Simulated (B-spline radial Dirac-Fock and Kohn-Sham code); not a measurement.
EELS cross sections of the Nd N3 (4p3/2) edge

System: atomic neodymium in the configuration [Xe] 4f4 6s2. Method: the first Born approximation with generalised oscillator strengths from a Dirac-Hartree-Slater potential (longitudinal and transverse terms; continuum final states only, so no white lines or fine structure). Computed with a radial atomic solver. The edge is taken at 224.6 eV (tabulated value).

The run's input, task.json:

```json
{"items": [{
  "Z": 60,
  "q": 0,
  "cfg": [[1, 0, 2], [2, 0, 2], [2, 1, 6], [3, 0, 2], [3, 1, 6], [3, 2, 10], [4, 0, 2], [4, 1, 6], [4, 2, 10], [4, 3, 4], [5, 0, 2], [5, 1, 6], [6, 0, 2]],
  "A": 142,
  "rrms": 4.9123,
  "do": "eels",
  "beams": [[60, 20], [80, 5], [100, 5], [100, 50], [120, 5], [120, 10], [120, 20], [120, 50], [200, 5], [200, 10], [200, 100], [300, 5], [300, 10], [300, 50]],
  "edges": {"N3": 224.6}
}]}
```

Run with: `python xray2_run.py task.json out`

Generalised oscillator strength df/dE of the whole subshell in 10⁻³ per eV, against momentum transfer:

```
q (1/a₀)  10 eV above  15 eV above  50 eV above  80 eV above
  0.0400         2.90         2.88         2.73         2.62
  0.0695         2.90         2.88         2.73         2.62
   0.121         2.90         2.88         2.73         2.62
   0.210         2.91         2.89         2.72         2.61
   0.365         2.94         2.91         2.70         2.59
   0.634         3.04         3.00         2.66         2.55
    1.10         3.44         3.36         2.63         2.51
    1.91         4.77         4.73         3.11         2.78
    3.33         5.41         5.79         4.51         3.94
    5.78         1.70         1.97         2.04         2.00
    10.0       0.0940        0.115        0.146        0.155
    17.5      0.00212      0.00243      0.00309      0.00341
    30.3     0.000101     0.000108     0.000129     0.000145
```

As q goes to zero the values tend to the optical oscillator strength. At 80 eV above the edge the largest value on this grid is at q = 3.33 per a₀; a free electron at rest would take up the loss of 305 eV at q = 4.73 per a₀, where the Bethe ridge forms once the loss is well above the edge energy.
